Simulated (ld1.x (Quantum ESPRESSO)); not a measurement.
revPBE RRKJ dataset for Np, scalar-relativistic all-electron reference.

The input file (ld1.x (Quantum ESPRESSO) 7.5):

```
&input
   title='Np', zed=93., rel=1, dft='REVPBE', iswitch=3,
   config='[Rn] 5f4 6d1 7s2 7p0',
   nld=4, rlderiv=4.10, eminld=-6.0, emaxld=5.0, deld=0.02
 /
 &inputp
   pseudotype=2, tm=.false., rho0=0.005, lloc=0,
   nlcc=.true.,
   file_pseudopw='Np.UPF', file_wfcaegen='ae.wfc', file_wfcncgen='nc.wfc', file_beta='beta', file_chi='chi'
 /
4
6P  2  1   6.00   0.00  2.45  2.45  0.0
6D  3  2   1.00   0.00  3.80  3.80  0.0
5F  4  3   4.00   0.00  1.55  1.55  0.0
6S  1  0   2.00   0.00  1.55  1.55  0.0
 &test
   configts(1)='5f4 6s2 6p6 6d1 7s2 7p0'
 /
```

Command:

```bash
ld1.x < Np.in > Np.out
```

Output (shortened: banner, matrices, multipoles, cross overlaps and the repeated all-electron block are left out):

```
Program LD1 v.7.5
     --------------------------- All-electron run ----------------------------

     Np
     scalar relativistic calculation

     atomic number is 93.00
     dft =REVPBE   lsd =0 sic =0 latt =0  beta=0.20 tr2=1.0E-14
     Exchange-correlation= REVPBE
                           (   1   4   4   4   0   0   0)
     mesh =1293 r(mesh) = 101.23054 a.u. xmin = -7.00 dx = 0.01250
     1 Ry =  13.60569312 eV, c = 137.03599908

     n l     nl                  e(Ry)          e(Ha)          e(eV)
     1 0     1S 1( 2.00)     -8763.4439     -4381.7220   -119232.7286
     2 0     2S 1( 2.00)     -1645.3917      -822.6958    -22386.6942
     2 1     2P 1( 6.00)     -1360.5636      -680.2818    -18511.4112
     3 0     3S 1( 2.00)      -416.9841      -208.4920     -5673.3577
     3 1     3P 1( 6.00)      -338.1811      -169.0906     -4601.1885
     4 0     4S 1( 2.00)      -107.0320       -53.5160     -1456.2451
     4 1     4P 1( 6.00)       -81.3196       -40.6598     -1106.4095
     3 2     3D 1(10.00)      -271.2668      -135.6334     -3690.7723
     5 0     5S 1( 2.00)       -23.9578       -11.9789      -325.9625
     5 1     5P 1( 6.00)       -15.9742        -7.9871      -217.3406
     4 2     4D 1(10.00)       -55.9303       -27.9651      -760.9700
     6 0     6S 1( 2.00)        -3.6696        -1.8348       -49.9269
     5 2     5D 1(10.00)        -7.6910        -3.8455      -104.6411
     4 3     4F 1(14.00)       -29.1624       -14.5812      -396.7744
     6 1     6P 1( 6.00)        -1.7619        -0.8810       -23.9725
     5 3     5F 1( 4.00)        -0.3123        -0.1562        -4.2491
     6 2     6D 1( 1.00)        -0.1629        -0.0815        -2.2168
     7 0     7S 1( 2.00)        -0.3123        -0.1561        -4.2488
     7 1     7P 1( 0.00)        -0.0821        -0.0411        -1.1171

     final scf error:  1.0E-15 reached in  34 iterations

     Etot =  -57535.740455 Ry,  -28767.870227 Ha, -782813.628232 eV

     Ekin =   68085.639040 Ry,   34042.819520 Ha,  926352.310860 eV
     Encl = -146023.430043 Ry,  -73011.715022 Ha,-1986749.977936 eV
     Eh   =   21365.472090 Ry,   10682.736045 Ha,  290692.056685 eV
     Exc  =    -963.421541 Ry,    -481.710771 Ha,  -13108.017840 eV

     normalization and overlap integrals

     s(1S/1S) =  1.000000  <r> =   0.0134  <r2> =    0.0003  r(max) =   0.0080
     s(2S/2S) =  1.000000  <r> =   0.0563  <r2> =    0.0038  r(max) =   0.0476
     s(2P/2P) =  1.000000  <r> =   0.0527  <r2> =    0.0034  r(max) =   0.0410
     s(3S/3S) =  1.000000  <r> =   0.1454  <r2> =    0.0242  r(max) =   0.1343
     s(3P/3P) =  1.000000  <r> =   0.1500  <r2> =    0.0261  r(max) =   0.1377
     s(4S/4S) =  1.000000  <r> =   0.3145  <r2> =    0.1116  r(max) =   0.2989
     s(4P/4P) =  1.000000  <r> =   0.3394  <r2> =    0.1307  r(max) =   0.3222
     s(3D/3D) =  1.000000  <r> =   0.1365  <r2> =    0.0218  r(max) =   0.1127
     s(5S/5S) =  1.000000  <r> =   0.6526  <r2> =    0.4758  r(max) =   0.6172
     s(5P/5P) =  1.000000  <r> =   0.7355  <r2> =    0.6068  r(max) =   0.6907
     s(4D/4D) =  1.000000  <r> =   0.3520  <r2> =    0.1425  r(max) =   0.3222
     s(6S/6S) =  1.000000  <r> =   1.4361  <r2> =    2.3035  r(max) =   1.3230
     s(5D/5D) =  1.000000  <r> =   0.8615  <r2> =    0.8425  r(max) =   0.7826
     s(4F/4F) =  1.000000  <r> =   0.3473  <r2> =    0.1411  r(max) =   0.2808
     s(6P/6P) =  1.000000  <r> =   1.7802  <r2> =    3.5698  r(max) =   1.5760
     s(5F/5F) =  1.000000  <r> =   1.4102  <r2> =    2.5021  r(max) =   1.0176
     s(6D/6D) =  1.000000  <r> =   3.2564  <r2> =   12.8625  r(max) =   2.3511
     s(7S/7S) =  1.000000  <r> =   4.0072  <r2> =   18.1949  r(max) =   3.4209
     s(7P/7P) =  1.000000  <r> =   6.2089  <r2> =   44.6258  r(max) =   4.9155

     ------------------------ End of All-electron run ------------------------

     --------------------- Generating NC pseudopotential ---------------------

      Generating local pot.: lloc=0, matching radius rcloc =   1.5500

      Computing core charge for nlcc:

       r > 1.08 : true rho core
       r < 1.08 : rho core = a sin(br)/r    a=  24.56  b=   2.46

      Integrated core pseudo-charge :  16.05

      Wfc   6P  rcut= 2.441  Estimated cut-off energy=       30.67 Ry
      This function has    0 nodes for 0 < r <    2.441

      Wfc   6D  rcut= 3.828  Estimated cut-off energy=       15.98 Ry
      This function has    0 nodes for 0 < r <    3.828

      Wfc   5F  rcut= 1.556  Estimated cut-off energy=      122.07 Ry
      This function has    0 nodes for 0 < r <    1.556

     ------------------- End of pseudopotential generation -------------------

     Computing logarithmic derivative in   4.10075
     Message from routine compute phi:
     negative determinant

      ld=  -0.103850 f2ae -0.160126 faenor  0.469064
     Computing logarithmic derivative in   4.10075
     Computing the partial wave expansion
       no projector for channel:   0
     R is outside the sphere for l=    1 j= 0.00
     R is outside the sphere for l=    2 j= 0.00
     R is outside the sphere for l=    3 j= 0.00

     ---------------------- Testing the pseudopotential ----------------------

     Np
     scalar relativistic calculation

     atomic number is 93.00   valence charge is 15.00
     dft =REVPBE   lsd =0 sic =0 latt =0  beta=0.20 tr2=1.0E-14
     mesh =1293 r(mesh) = 101.23054 xmin = -7.00 dx = 0.01250

     n l     nl             e AE (Ry)        e PS (Ry)    De AE-PS (Ry)
     4 3     5F   1( 4.00)       -0.31230       -0.31230       -0.00000
     1 0     6S   1( 2.00)       -3.66956       -3.66959        0.00003
     2 1     6P   1( 6.00)       -1.76194       -1.76194       -0.00000
     3 2     6D   1( 1.00)       -0.16293       -0.16293       -0.00000
     2 0     7S   1( 2.00)       -0.31228       -0.31766        0.00538  !
     3 1     7P   1( 0.00)       -0.08211       -0.08368        0.00158

     eps = 8.1E-15  iter = 14

     Etot =  -57535.740455 Ry,  -28767.870227 Ha, -782813.628232 eV
     Etotps =  -150.999890 Ry,     -75.499945 Ha,   -2054.458163 eV

     Ekin =      61.864851 Ry,      30.932426 Ha,     841.714184 eV
     Encl =    -244.025383 Ry,    -122.012692 Ha,   -3320.134480 eV
     Ehrt =     104.939535 Ry,      52.469767 Ha,    1427.775107 eV
     Ecxc =     -47.658894 Ry,     -23.829447 Ha,    -648.432287 eV
     (Ecc =     -28.924150 Ry,     -14.462075 Ha,    -393.533107 eV)
     Epseu=     -26.119999 Ry,     -13.059999 Ha,    -355.380687 eV

     ---------------------- End of pseudopotential test ----------------------
```

ld1.x takes every shell without a wave as core, so the model core holds the 7s electrons as well and exchange and correlation see them twice. This cancels in the reference configuration, but the file is broken for other ones, and its errors say nothing about a proper core correction.

Generation and configuration tests took about 3 s on one core of a shared server CPU.
